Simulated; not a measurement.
**Ligand exchange: Bi(CH3)2F + Al(CH3)F2 → Bi(CH3)F2 + Al(CH3)2F**

Species: Bi(CH3)2F, singlet; Al(CH3)F2, singlet; Bi(CH3)F2, singlet; Al(CH3)2F, singlet. The partners trade CH3 for F: Bi–CH3 and Al–F bonds give way to Bi–F and Al–CH3.

Shapes, held fixed at every level: PBE0-D4/def2-TZVP. Programs: an electronic-structure code. Electronic energies: no zero-point or thermal term.

```
               level                    kind  ΔE (kJ/mol)  less CCSD(T)/def2-TZVPP core time (sum over the molecules)
    SPW92/def2-TZVPP                     LDA        +95.0                    -23.0                               16 s
r2SCAN-D4/def2-TZVPP                meta-GGA        +97.2                    -20.8                               55 s
 B3LYP-D4/def2-TZVPP           global hybrid       +101.2                    -16.8                               47 s
  wB97M-V/def2-TZVPP  range-separated hybrid       +101.7                    -16.3                            2.1 min
   B2PLYP/def2-TZVPP           double hybrid       +106.4                    -11.6                               61 s
     CCSD/def2-TZVPP   coupled cluster or CI       +119.1                     +1.1                                  –
  CCSD(T)/def2-TZVPP   coupled cluster or CI       +118.0                      0.0                             25 min
```

The highest level, CCSD(T)/def2-TZVPP, gives ΔE = +118.0 kJ/mol; the levels span +95.0 to +119.1. The column of differences is taken from that level and isn't an error. No measured value is set beside it here. For atoms past krypton def2 sets carry core potentials with scalar relativity. Outer-core shells of Bi are correlated, in sets that cover them unevenly. Core time is wall time times threads, on shared x86 and Arm servers, and rough.

Timing: 26 timed runs behind this (inputs of 7 to 10 atoms) needed 0.85 s to 1.9 min of wall time each (median 4.6 s), on 2 to 4 threads of Intel Xeon 6975P-C (where recorded). For example: B3LYP-D4/def2-TZVPP single point (4 runs), 2 to 5.5 s each; r2SCAN-D4/def2-TZVPP single point (4 runs), 2 to 6 s each; CCSD(T)/def2-TZVPP single point (4 runs), 32 s to 1.9 min each; PBE0-D4/def2-TZVP vibrational analysis (2 runs), 65 to 85 s each. This isn't a like-for-like benchmark. Some hosts were shared, and the program was a development build.
